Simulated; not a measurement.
CH2BCl, SMILES `B[C]Cl` (charge 0, multiplicity 1).

Z-matrix (Å, degrees):
```
B
C 1 1.3815
H 1 1.1977 2 118.22
H 1 1.1978 3 123.55 2 -180.00
Cl 2 1.6009 3 151.54 1 179.99
```
Charge 0, spin multiplicity 1.

Frozen-core energies in 6-31g from the program at a geometry from PBE0-D3(BJ)/def2-TZVP; the HF reference has <S^2> = 0.00 and the T1 diagnostic is 0.030.

| level | energy (Ha) | difference from CCSDTQ (mHa) |
|---|---|---|
| HF | -523.01008 | 212.34 |
| MP2 | -523.18202 | 40.40 |
| CCSD | -523.21358 | 8.83 |
| CCSD(T) | -523.22097 | 1.44 |
| CCSDT | -523.22212 | 0.29 |
| CCSDT(Q) | -523.22247 | -0.05 |
| CCSDTQ | -523.22242 | 0.00 |
